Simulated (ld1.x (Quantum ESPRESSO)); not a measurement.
**Which change was made? (At, ultrasoft)**

- Element: astatine (At)
- Generator: ld1.x (Quantum ESPRESSO) 7.5
- Type: ultrasoft
- Functional: PBEsol
- Relativity: scalar-relativistic
- Frozen core: [Xe] 4f14
- Valence charge: 17
- Reference configuration: 5d10 6s1.75 6p5.25
- Partial waves: 6s (bound): rcut 1.25, rcutus 1.65 bohr; 6s channel at -0.9 Ry: rcut 1.25, rcutus 1.65 bohr; 6p (bound): rcut 2.00, rcutus 2.30 bohr; 6p channel at -0.05 Ry: rcut 2.00, rcutus 2.30 bohr; 5d (bound): rcut 1.45, rcutus 1.80 bohr; 5d channel at -2.2 Ry: rcut 1.45, rcutus 1.80 bohr
- Local potential: all-electron potential smoothed inside 2.00 bohr (lloc = -2)
- Core correction: Bessel-smoothed model core, default radius (core density twice the valence density)
- Augmentation charge: built from norm-conserving waves at rcut, not smoothed further

Cutoffs, loose and tight: the cutoffs (Ry, on a coarse ladder) from which the occupation-weighted sum of valence levels, in a spherical-Bessel basis at the reference potential, stays within 10 and 1 mRy of its value at 400 Ry. They do not see the model core or the augmentation charge, which bear on the density cutoff. Test errors are all-electron minus pseudo excitation energies from the reference, over the configurations 5d10 6s2 6p5; 5d10 6s2 6p4; 5d10 6s2 6p3; 5d10 6s1 6p5; 5d10 6s2 6p5.3; 5d10 6s2 6p4.5; 5d10 6s2 6p2; variants that change the core or the reference have their own tests.

The base gives: outcome: generated; cutoff, loose: 45 Ry; cutoff, tight: 80 Ry; bound ghosts: s; largest test error (meV): -51.

**Question.** After one change the result is: outcome: generated; cutoff, loose: 50 Ry; cutoff, tight: 80 Ry; bound ghosts: none; largest test error (meV): -49. Which change was it?
A. core [Kr] 4d10 4f14, valence charge 25; reference 5s2 5p6 5d10 6s2 6p5; waves now 5s (bound): rcut 1.00, rcutus 1.15 bohr; 6s (bound): rcut 1.00, rcutus 1.15 bohr; 5p (bound): rcut 1.25, rcutus 1.30 bohr; 6p (bound): rcut 1.25, rcutus 1.30 bohr; 5d (bound): rcut 1.45, rcutus 1.90 bohr; 5d channel at -2.2 Ry: rcut 1.45, rcutus 1.90 bohr; local potential all-electron potential smoothed inside 1.50 bohr (lloc = -2); core correction none
B. local potential all-electron potential smoothed inside 2.54 bohr (lloc = -2)
C. all radii but the core radius scaled by about 0.88 (s 1.44, p 2.02, d 1.58 bohr, rcut 1.10/1.76/1.28); local potential all-electron potential smoothed inside 1.76 bohr (lloc = -2)

**Answer.** B. The others give: all radii but the core radius scaled by about 0.88 (s 1.44, p 2.02, d 1.58 bohr, rcut 1.10/1.76/1.28); local potential all-electron potential smoothed inside 1.76 bohr (lloc = -2) → outcome: failed: chargeps: negative rho | core [Kr] 4d10 4f14, valence charge 25; reference 5s2 5p6 5d10 6s2 6p5; waves now 5s (bound): rcut 1.00, rcutus 1.15 bohr; 6s (bound): rcut 1.00, rcutus 1.15 bohr; 5p (bound): rcut 1.25, rcutus 1.30 bohr; 6p (bound): rcut 1.25, rcutus 1.30 bohr; 5d (bound): rcut 1.45, rcutus 1.90 bohr; 5d channel at -2.2 Ry: rcut 1.45, rcutus 1.90 bohr; local potential all-electron potential smoothed inside 1.50 bohr (lloc = -2); core correction none → outcome: generated, misses its reference levels by 8.60 eV; bound ghosts: not determined; largest test error (meV): -8850.

Run times: 4 timed runs behind this (1 unconverged or failed) lasted 2.1 to 8.3 s of wall time each, on one thread (processor not recorded).
